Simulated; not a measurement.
All-electron atom: No in [Rn] 5f12 7s2 7p2 (not the ground configuration).

All-electron calculation, Dirac Kohn-Sham, BLYP, spin-unpolarised, spherical densities, finite nucleus; open shells fill j = l - 1/2 first; Fermi nuclear charge, rms radius 5.9 fm (estimated from 0.836 A^(1/3) + 0.57 fm). Program: a radial shooting solver on a logarithmic mesh with Libxc functionals.

Energy parts (hartree):
total: -36760.5261
kinetic: 48015.7258
electron-nucleus: -97649.1221
Hartree: 13456.7530
exchange-correlation: -583.8828

Orbitals (lengths in bohr, moments of r in powers of bohr; r(90%) holds 90 % of the orbital's charge):
[
 {"orbital": "1s1/2", "occ.": "2", "eigenvalue (hartree)": "-5493.813", "r(90%)": "0.0218", "<r^4>": "1.108e-07"},
 {"orbital": "2s1/2", "occ.": "2", "eigenvalue (hartree)": "-1069.190", "r(90%)": "0.0764", "<r^4>": "0.00001418"},
 {"orbital": "2p1/2", "occ.": "2", "eigenvalue (hartree)": "-1036.670", "r(90%)": "0.0654", "<r^4>": "7.779e-06"},
 {"orbital": "2p3/2", "occ.": "4", "eigenvalue (hartree)": "-798.2661", "r(90%)": "0.0810", "<r^4>": "0.00001798"},
 {"orbital": "3s1/2", "occ.": "2", "eigenvalue (hartree)": "-278.7654", "r(90%)": "0.186", "<r^4>": "0.0005041"},
 {"orbital": "3p1/2", "occ.": "2", "eigenvalue (hartree)": "-263.4346", "r(90%)": "0.178", "<r^4>": "0.0004170"},
 {"orbital": "3p3/2", "occ.": "4", "eigenvalue (hartree)": "-207.0436", "r(90%)": "0.207", "<r^4>": "0.0007647"},
 {"orbital": "3d3/2", "occ.": "4", "eigenvalue (hartree)": "-182.9327", "r(90%)": "0.184", "<r^4>": "0.0004707"},
 {"orbital": "3d5/2", "occ.": "6", "eigenvalue (hartree)": "-172.2724", "r(90%)": "0.191", "<r^4>": "0.0005550"},
 {"orbital": "4s1/2", "occ.": "2", "eigenvalue (hartree)": "-75.40239", "r(90%)": "0.387", "<r^4>": "0.009742"},
 {"orbital": "4p1/2", "occ.": "2", "eigenvalue (hartree)": "-68.18370", "r(90%)": "0.387", "<r^4>": "0.009625"},
 {"orbital": "4p3/2", "occ.": "4", "eigenvalue (hartree)": "-52.73863", "r(90%)": "0.441", "<r^4>": "0.01641"},
 {"orbital": "4d3/2", "occ.": "4", "eigenvalue (hartree)": "-41.36528", "r(90%)": "0.442", "<r^4>": "0.01623"},
 {"orbital": "4d5/2", "occ.": "6", "eigenvalue (hartree)": "-38.65656", "r(90%)": "0.457", "<r^4>": "0.01863"},
 {"orbital": "4f5/2", "occ.": "6", "eigenvalue (hartree)": "-23.66876", "r(90%)": "0.448", "<r^4>": "0.01689"},
 {"orbital": "4f7/2", "occ.": "8", "eigenvalue (hartree)": "-22.90729", "r(90%)": "0.455", "<r^4>": "0.01803"},
 {"orbital": "5s1/2", "occ.": "2", "eigenvalue (hartree)": "-17.86038", "r(90%)": "0.769", "<r^4>": "0.1552"},
 {"orbital": "5p1/2", "occ.": "2", "eigenvalue (hartree)": "-14.82864", "r(90%)": "0.796", "<r^4>": "0.1770"},
 {"orbital": "5p3/2", "occ.": "4", "eigenvalue (hartree)": "-10.74789", "r(90%)": "0.913", "<r^4>": "0.3058"},
 {"orbital": "5d3/2", "occ.": "4", "eigenvalue (hartree)": "-6.30950", "r(90%)": "1.01", "<r^4>": "0.4575"},
 {"orbital": "5d5/2", "occ.": "6", "eigenvalue (hartree)": "-5.70760", "r(90%)": "1.05", "<r^4>": "0.5353"},
 {"orbital": "5f5/2", "occ.": "6", "eigenvalue (hartree)": "-0.78129", "r(90%)": "1.53", "<r^4>": "2.559"},
 {"orbital": "5f7/2", "occ.": "6", "eigenvalue (hartree)": "-0.68711", "r(90%)": "1.58", "<r^4>": "2.957"},
 {"orbital": "6s1/2", "occ.": "2", "eigenvalue (hartree)": "-2.80115", "r(90%)": "1.68", "<r^4>": "3.530"},
 {"orbital": "6p1/2", "occ.": "2", "eigenvalue (hartree)": "-1.86142", "r(90%)": "1.87", "<r^4>": "5.417"},
 {"orbital": "6p3/2", "occ.": "4", "eigenvalue (hartree)": "-1.18559", "r(90%)": "2.26", "<r^4>": "11.38"},
 {"orbital": "7s1/2", "occ.": "2", "eigenvalue (hartree)": "-0.27533", "r(90%)": "4.59", "<r^4>": "192.9"},
 {"orbital": "7p1/2", "occ.": "2", "eigenvalue (hartree)": "-0.11580", "r(90%)": "6.07", "<r^4>": "590.4"},
 {"orbital": "7p3/2", "occ.": "0", "eigenvalue (hartree)": "-0.06523", "r(90%)": "7.71", "<r^4>": "1540"}
]

The highest occupied level is 7p1/2 at -3.151 eV. The density falls to 0.001 e/bohr^3 at r = 5.37 bohr.

Run time: the calculation behind this took 0.21 s on one thread (processor not recorded).
